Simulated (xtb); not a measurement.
C3H5GeNO, SMILES [O]1C=[N][Ge@H]1[CH]=C. All values are semi-empirical tight-binding results from xtb (GFN2-xTB unless named), good for trends rather than for accurate numbers. Geometry: GFN2-xTB. The structure was generated by enumeration; whether it is a known compound was not checked. Other conformers were not sampled.

For metal compounds this method's bond lengths and energies can be far off.

Computed properties:
- orbital gap: 3.46 eV
- zero-point energy: 43.9 kcal/mol
- G − E(el) at 298.15 K (modified RRHO): 23.4 kcal/mol
